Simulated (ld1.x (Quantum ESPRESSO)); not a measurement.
# Ce: TM pseudisation with BP86, scalar-relativistic reference atom.

* Element: Ce (Z = 58)
* Generator: ld1.x (Quantum ESPRESSO) 7.5
* Type: norm-conserving Troullier–Martins (Kleinman–Bylander form)
* Functional: BP86
* Relativity: scalar-relativistic
* Frozen core: [Xe]
* Valence charge: 4
* Reference configuration: 4f1 5d1 6s0 6p0 (charge +2)
* Partial waves: 6p (bound, empty): rc 3.30 bohr; 5d (bound): rc 3.05 bohr; 4f (bound): rc 0.95 bohr; 6s (bound, empty): rc 2.50 bohr
* Local potential: the s channel
* Core correction: a·sin(br)/r model core inside 0.85 bohr

Does this generation succeed?

No. ld1.x (Quantum ESPRESSO) 7.5 stopped with "run_pseudo: Errors in PS-KS equation": the pseudo-atom solver did not find the valence states with the expected number of nodes, which is the usual sign of a ghost state.

The calculation behind this lasted 0.5 s of wall time on one thread (processor not recorded).
